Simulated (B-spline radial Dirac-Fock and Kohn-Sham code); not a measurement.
**Auger decay of the 2p1/2 hole in Pa⁺**

System: Pa⁺, configuration [Rn] 5f2 7s2.

Level of theory: independent-particle radiative and Coulomb Auger rates from relativistic LDA hole-state orbitals, with Dirac-Fock energies; a radial finite-basis atomic code. Kinetic energies are configuration averages from the vacuum level; the two-hole energies are estimated from single-hole states.

```csv
transition,kinetic energy (eV),width (meV),share (%)
L2-L3M5,2.01,322,7.5
L2-L3N2,2284.9,244,5.7
L2-L3N3,2508.9,54.5,1.3
L2-L3N4,2767.5,275,6.4
L2-L3N5,2810.4,68.0,1.6
L2-L3O2,3295.8,53.1,1.2
L2-L3O4,3447.9,51.1,1.2
L2-M1M2,9837.5,137,3.2
L2-M2M2,10177.0,134,3.1
L2-M2M3,11022.8,338,7.9
L2-M2M4,11593.4,155,3.6
L2-M2M5,11750.8,230,5.4
L2-M3M4,12420.4,186,4.4
L2-M4M4,12980.2,136,3.2
L2-M4M5,13147.2,552,12.9
L2-M2N2,14013.8,57.3,1.3
L2-M2N3,14232.4,84.9,2.0
L2-M2N5,14533.1,55.6,1.3
L2-M3N2,14841.9,57.2,1.3
L2-M3N4,15323.0,37.5,0.9
L2-M4N3,15632.8,43.5,1.0
L2-M4N4,15893.9,54.4,1.3
L2-M4N5,15933.3,122,2.9
L2-M5N4,16059.4,89.6,2.1
```

Channels within a few eV of threshold rest on estimated energies and may be closed in reality. The listed channels hold 83 % of the non-radiative rate. Summed by principal shells, of 4.27 eV in all: LMM 45.7 %, LMN 19.7 %, LLN 16.3 %, LLM 7.5 %, LMO 3.9 %, LLO 3.2 %.

Values without a named source are computed, but for edge energies of neutral atoms, which are taken from tables.
